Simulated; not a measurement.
## A geometry optimisation of CH3ClF3MoN with PBE0-D4/def2-SVP

The starting geometry of this gas-phase triplet was optimised with GFN2-xTB.

```xyz
10

C     0.3973   -1.6643    0.3237
Cl    1.6195    1.6767   -1.1472
F    -2.1858    0.9556   -0.6930
F    -0.6587    3.0711   -0.4933
F    -1.3184    1.4429    1.4720
Mo   -0.3585    1.3523   -0.2092
N     0.0938   -0.3546    0.0574
H    -0.2724   -2.0148    1.1295
H     1.4239   -1.7653    0.7085
H     0.2542   -2.3074   -0.5551
```

Question: Predict what it relaxes into with PBE0-D4/def2-SVP.

Answer: It keeps its bonds.

The energy falls by 1.16 eV over 23 steps:

| step | E − E(last) (eV) |
| --- | --- |
| 1 | 1.160 |
| 3 | 0.458 |
| 6 | 0.247 |
| 8 | 0.094 |
| 11 | 0.008 |
| 13 | 0.004 |
| 16 | 0.000 |
| 18 | 0.000 |
| 21 | 0.000 |
| 23 | 0.000 |

Final geometry (Å):

| atom | x (Å) | y (Å) | z (Å) |
| --- | --- | --- | --- |
| C | 0.5499 | -1.5484 | 0.4302 |
| Cl | 0.9301 | 1.0688 | -1.8990 |
| F | -2.0974 | 1.4392 | -1.2994 |
| F | 0.0704 | 2.9043 | 0.4020 |
| F | -1.7735 | 1.2453 | 1.3717 |
| Mo | -0.6669 | 1.3038 | -0.1392 |
| N | -0.1576 | -0.4020 | 0.0567 |
| H | 0.0571 | -1.9502 | 1.3391 |
| H | 1.6042 | -1.3417 | 0.6795 |
| H | 0.4784 | -2.3269 | -0.3481 |

No frequencies were run, so the end isn't proven a minimum. Open shells are spin-unrestricted. The triplet needn't be the ground state. Atoms past krypton carry core potentials, without spin–orbit terms. Run with an electronic-structure code, 4.9 min on 2 threads of Arm Neoverse V2, on a shared host.
